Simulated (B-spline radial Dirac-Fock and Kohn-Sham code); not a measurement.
## X-ray scattering factor of Fe

System: atomic iron, 1s2 2s2 2p6 3s2 3p6 3d8 (not the ground configuration).

Calculated with a B-spline atomic structure program, using configuration-average Dirac-Fock orbitals. f₀ is the Fourier transform of the spherical electron density, S the Waller-Hartree incoherent function, and s = sin θ/λ. The electron scattering factor follows from the Mott-Bethe formula f_e = 0.023934 Å⁻¹·(Z − f₀)/s².

```csv
s (Å⁻¹),f₀,S,f_e (Å)
0,26.000,0.000,–
0.05,25.483,0.718,4.947
0.1,24.148,2.350,4.433
0.15,22.392,4.117,3.838
0.2,20.503,5.703,3.289
0.25,18.636,7.103,2.820
0.3,16.870,8.376,2.428
0.35,15.250,9.560,2.100
0.4,13.798,10.669,1.825
0.45,12.522,11.705,1.593
0.5,11.419,12.666,1.396
0.6,9.689,14.356,1.084
0.7,8.477,15.738,0.856
0.8,7.632,16.850,0.687
0.9,7.022,17.748,0.561
1,6.549,18.491,0.466
1.1,6.146,19.126,0.393
1.2,5.776,19.686,0.336
1.4,5.066,20.652,0.256
1.6,4.379,21.460,0.202
1.8,3.744,22.131,0.164
2,3.187,22.679,0.137
2.5,2.193,23.629,0.091
3,1.657,24.199,0.065
3.5,1.377,24.582,0.048
4,1.213,24.871,0.037
5,0.995,25.292,0.024
6,0.812,25.569,0.017
```

f₀ starts at the number of electrons, 26, and has fallen to half at s ≈ 0.43 Å⁻¹. The sum of ⟨r²⟩ over the electrons is 29.26 bohr². It fixes the forward electron scattering factor, f_e(0) = (a₀/3)Σ⟨r²⟩ = 5.160 Å.
